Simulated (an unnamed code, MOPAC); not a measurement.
Species: TaOF2, net charge 1, singlet state. SMILES: [F][Ta+](=[O])[F]
Geometry: optimised at B3LYP-D3(BJ)/def2-TZVP (unnamed code).

Unscaled harmonic wavenumbers (cm⁻¹) in rising order, each level at its own minimum reached from this structure; the order of modes can differ between levels, and a negative number is imaginary. B3LYP-D3(BJ)/def2-TZVP (unnamed code): 169, 247, 286, 747, 759, 1066.

PM6 (MOPAC): 170, 278, 283, 737, 788, 1213. Zero-point energy 5.0 against 4.7 kcal/mol; where all levels lie over 400 cm⁻¹, the wavenumbers are on average 1.054 times those of B3LYP-D3(BJ)/def2-TZVP.

PM7 (MOPAC): 166, 270, 280, 670, 708, 1093. Zero-point energy 4.6 against 4.7 kcal/mol; where all levels lie over 400 cm⁻¹, the wavenumbers are on average 0.952 times those of B3LYP-D3(BJ)/def2-TZVP.

HF/6-31G* with LANL2DZ past Ar (unnamed code): 148, 244, 307, 843, 846, 1183. Zero-point energy 5.1 against 4.7 kcal/mol; where all levels lie over 400 cm⁻¹, the wavenumbers are on average 1.118 times those of B3LYP-D3(BJ)/def2-TZVP.

B3LYP/6-31G* with LANL2DZ past Ar (unnamed code): 174, 259, 295, 795, 800, 1072. Zero-point energy 4.9 against 4.7 kcal/mol; where all levels lie over 400 cm⁻¹, the wavenumbers are on average 1.041 times those of B3LYP-D3(BJ)/def2-TZVP.
